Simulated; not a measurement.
## C2HAlSi: where a starting geometry ends

The starting geometry of this gas-phase singlet was optimised with GFN2-xTB.

```csv
atom,x (Å),y (Å),z (Å)
C,-0.5008,-0.5924,0.6951
C,-0.5071,0.5158,-0.0046
Al,0.8965,1.8113,-0.6346
Si,1.1567,-0.6704,-0.2261
H,-1.1109,-1.0958,1.4173
```

Task: Where would you expect an optimisation with B3LYP/6-31G* to take it?

Result: A bond breaks, giving a structure given below by its coordinates. Contacts that open: Al3–Si4 (2.53 → 3.03 Å).

The energy falls by 0.38 eV over 10 steps:

| step | E − E(last) (eV) |
| --- | --- |
| 1 | 0.382 |
| 2 | 0.181 |
| 3 | 0.075 |
| 4 | 0.014 |
| 5 | 0.004 |
| 6 | 0.001 |
| 7 | 0.001 |
| 8 | 0.000 |
| 9 | 0.000 |
| 10 | 0.000 |

Final geometry (Å):

```xyz
5

C    -0.4527   -0.6545    0.7046
C    -0.1631    0.5322    0.1726
Al    0.6703    2.0371   -0.7747
Si    1.1488   -0.8939   -0.1587
H    -1.2690   -1.0523    1.3034
```

The end wasn't checked by frequencies. Run with an electronic-structure code, 55 s on 1 thread of Intel(R) Xeon(R) Processor @ 2.50GHz (Skylake/Cascade Lake), with other jobs on the host.
